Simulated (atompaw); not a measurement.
## What one change does to a pseudopotential (neptunium (Np), PAW (atompaw))

- Element: neptunium (Np)
- Generator: atompaw 4.2.0.5
- Type: PAW
- Functional: PBEsol
- Relativity: scalar-relativistic
- Frozen core: [Xe] 4f14 5d10
- Valence charge: 15
- Reference configuration: 5f4 6s2 6p6 6d1.5 7s1.5 7p0
- Partial waves: 6s (bound); 7s (bound); 6p (bound); 7p (bound, empty); 6d (bound); 6d channel at 2.4 Ry; 5f (bound); 5f channel at 0.1 Ry
- Local potential: bessel scheme, radius 2.55 bohr
- Core correction: smooth core density matched at 1.95 bohr
- Augmentation charge: sinc compensation charge, radius 2.60 bohr; PAW radius 3.00 bohr; waves and projectors: bloechl

Change: waves 6s (bound): rc 2.40 bohr; 7s (bound): rc 3.00 bohr; 6p (bound): rc 3.00 bohr; 7p (bound): rc 2.45 bohr; 6d (bound): rc 3.00 bohr; 6d channel at 2.4 Ry: rc 3.00 bohr; 5f (bound): rc 3.00 bohr; 5f channel at 0.1 Ry: rc 3.00 bohr; augmentation sinc compensation charge, radius 2.60 bohr; PAW radius 3.00 bohr; waves and projectors: custom rrkj gramschmidtortho.

Cutoffs: the cutoffs (Ry, on a coarse ladder) from which the occupation-weighted sum of valence levels, in a spherical-Bessel basis at the reference potential, stays within 10 and 1 mRy of its value at 400 Ry; they do not see the model core or the augmentation charge, which bear on the density cutoff.

Question: What does the change do?

Answer: The potential gets softer (25 Ry and 35 Ry → 15 Ry and 18 Ry); the range in which the s phases agree narrows (upper end 3.8 → 2.6); the range in which the d phases agree narrows (upper end at the end of the scan → 3.2); neither file shows a bound ghost.

| quantity | base | changed |
| --- | --- | --- |
| cutoff, loose | 25 Ry | 15 Ry |
| cutoff, tight | 35 Ry | 18 Ry |
| loose cutoff by channel (10 mRy a level) | s 12 Ry, p 12 Ry, d 8 Ry, f 21 Ry | s 8 Ry, p 8 Ry, d 8 Ry, f 10 Ry |
| bound ghosts | none | none |
| s: phases at 3.02 bohr within 0.05 rad from the reference energy up to (Ry; the scan ends near 5) | 3.8 | 2.6 |
| p: phases at 3.02 bohr within 0.05 rad from the reference energy up to (Ry; the scan ends near 5) | to the end of the scan | to the end of the scan |
| d: phases at 3.02 bohr within 0.05 rad from the reference energy up to (Ry; the scan ends near 5) | to the end of the scan | 3.2 |
| f: phases at 3.02 bohr within 0.05 rad from the reference energy up to (Ry; the scan ends near 5) | 1.5 | 1.6 |
| lowest overlap eigenvalue by channel | s 0.39, p 0.54, d 0.74, f 1.00 | s 0.42, p 0.01, d 0.33, f 0.08 |

 The cutoffs see the waves, projectors and local potential, not the compensation charge or the core.

Two timed runs behind this took 21 s of wall time each, on one thread (processor not recorded).
